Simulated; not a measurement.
Program: an electronic-structure code. Geometries: PBE0-D4/def2-TZVP. ΔE: electronic, gas phase. CBS: MP2 limit from def2 TZ/QZ plus the TZ coupled-cluster correction, frozen cores. This one scheme is used for every species. Functionals use def2-TZVPP. Each species was taken in one conformer, which may not be the lowest.

Reaction (hydrogenolysis of a C–C bond): `CCCCCCCC#N` + H₂ → `CCCC#N` + `CCCC`

Is it downhill or uphill in electronic energy at CCSD(T)/CBS, and by how much? (An estimate is asked.)

Computed: Downhill: ΔE = -59.0 kJ/mol.

What do these levels give: LDA (SPW92), BLYP-D4, CAM-B3LYP-D4, r2SCANh, CCSD/def2-SVP, CCSD(T)/def2-SVP? (Best estimate.)

Computed: LDA (SPW92) -55.2, BLYP-D4 -63.2, CAM-B3LYP-D4 -66.7, r2SCANh -67.1, CCSD/def2-SVP -66.0, CCSD(T)/def2-SVP -61.4 kJ/mol.

Largest T1 diagnostic among the species: 0.011.

The D4 term adds +13.4 kJ/mol with B3LYP and +8.0 kJ/mol with PBE0; it sums over pairs of atoms, weighted by their polarisabilities, and B3LYP, whose exchange is more repulsive, gets the larger term. In def2-TZVPP, CCSD(T) changes the Hartree–Fock value by +27.4 kJ/mol (the triples alone add +5.1 kJ/mol) and MP2 changes it by +31.5 kJ/mol. Leaving LDA and LC-ωPBE aside and taking each functional with its dispersion term where it has one, the values, not all of them listed here, spread over 15.5 kJ/mol, from B2PLYP to revPBE-D4. LDA lies +15.0 kJ/mol from PBE without D4.

B3LYP here is the variant with VWN-RPA as its local correlation; programs differ in this.

Wall times of runs on species here (2 to 24 atoms): revPBE-D4/def2-TZVPP single point (4 runs), 0.1 to 21 s each on 2 to 5 threads, plus one NVIDIA H100 GPU for one of the runs; PBE0-D4/def2-TZVP vibrational analysis (3 runs), 0.15 s to 3.1 min each on 2 to 4 threads. They ran on AMD EPYC 7R13 or Arm Neoverse V1 (where recorded). Some hosts and some GPUs were shared with other jobs. The program was a development build.
